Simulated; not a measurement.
Input:

Input:
```yaml
crystal:
  periodic: [false, false, false]
  atoms:
    - {symbol: C, position_ang: [1.93247872, -0.08126440, 0.33074858]}
    - {symbol: C, position_ang: [0.69176641, -0.29335810, 0.02596781]}
    - {symbol: C, position_ang: [-0.61454548, -0.46758402, -0.12127848]}
    - {symbol: O, position_ang: [-1.56059938, 0.62372403, -0.10743010]}
    - {symbol: H, position_ang: [2.60144646, 0.10003207, -0.52662456]}
    - {symbol: H, position_ang: [-1.13045468, -1.41076118, -0.23471314]}
    - {symbol: H, position_ang: [-1.04439465, 1.37417593, 0.20815091]}
basis:
  gaussian:
    orbitals: def2-TZVPD
hamiltonian:
  xc: {name: BHLYP}
total_charge: -1
output: {forces: true}
```

**Question.** Predict the final energy.

**Answer.** -191.20604 Eh (BHLYP/def2-TZVPD). The basis has 178 functions.
